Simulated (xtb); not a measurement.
xtb input:

```bash
xtb mol.xyz --gfn 1 --sp --chrg 0 --uhf 1
```
mol.xyz:
```
2

Li    -0.00000000    -0.00000000    -1.22408035
O      0.00000000     0.00000000     0.45903013
```

Which total energy does the run end on?

-4.91127 Eh (GFN1-xTB).
